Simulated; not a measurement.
Ideal-gas functions of AlBH₂OS, SMILES `S[B]1[O][AlH]1` at 400 K and 1 bar, from a frequency run at PBE0-D4/def2-TZVP.

Molar mass 87.88 g/mol, point group Cs (symmetry number 1), electronic degeneracy 1, moments of inertia 23.078, 231.285, 254.363 u Å². Harmonic wavenumbers (cm⁻¹, unscaled): 229, 236, 360, 392, 444, 460, 646, 793, 949, 1355, 1944, 2728.

Use S(trans) = R[1.5 ln M + 2.5 ln T − 1.1517]; rotational temperatures θ = 24.2544 K / I; S(rot) = R[ln(√π/σ · √(T³/θAθBθC)) + 1.5]; for each mode x = 1.438777 ν̃/T, S = R[x/(eˣ − 1) − ln(1 − e⁻ˣ)] and H = RT x/(eˣ − 1); 1 cm⁻¹ = 0.0119627 kJ/mol; R = 8.31446 J/(mol·K).

**Question.** By hand: the entropy, in J/(mol·K).

**Answer.** Translation 170.8. Rotation: θ = 1.051, 0.1049, 0.0954 K, giving 110.9. Vibration, mode by mode: 10.16, 9.92, 6.72, 6.11, 5.25, 5.02, 2.95, 1.95, 1.24, 0.38, 0.06, 0.00, in all 49.8. Electronic 0.0. Sum 331.5 J/(mol·K).

**Question.** By hand: H − E and G − E in kJ/mol, counted from the electronic energy.

**Answer.** Zero-point energy ½ × 10536 × 0.0119627 = 63.0; thermal vibration 12.0; translation, rotation and pV give 4 RT = 13.3. H − E = 88.3 kJ/mol, and G − E = 88.3 − 400 × 331.5/1000 = -44.3 kJ/mol.

Vibration gives 15 % of the entropy. The sum counts one conformer and one mirror image; others add a mixing term.

Wall times of runs on this molecule (6 atoms): PBE0-D4/def2-TZVP relaxation, 9 s; PBE0-D4/def2-TZVP vibrational analysis, 24 s. They ran on 2 threads of AMD EPYC 9R45. The hosts were shared with other jobs. The program was a development build.
